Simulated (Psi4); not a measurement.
Here is a job for Psi4.
```
memory 2 GB

molecule {
1 1
O    -0.00000000   -0.00000000   -1.17560346
B     0.00000000    0.00000000    0.02998249
F     0.00000000    0.00000000    1.26671985
H     0.00000000    0.00000000   -2.63054343
}

set {
  basis def2-sv(p)
  reference uhf
  stability_analysis follow
  scf_type pk
}

energy('scf')
print_variables()
```

### Question
What does this run give for the total energy, number of basis functions, nuclear repulsion energy?

### Answer

- total energy: -199.0953 Eh
- number of basis functions: 44
- nuclear repulsion energy: 57.5386 Eh
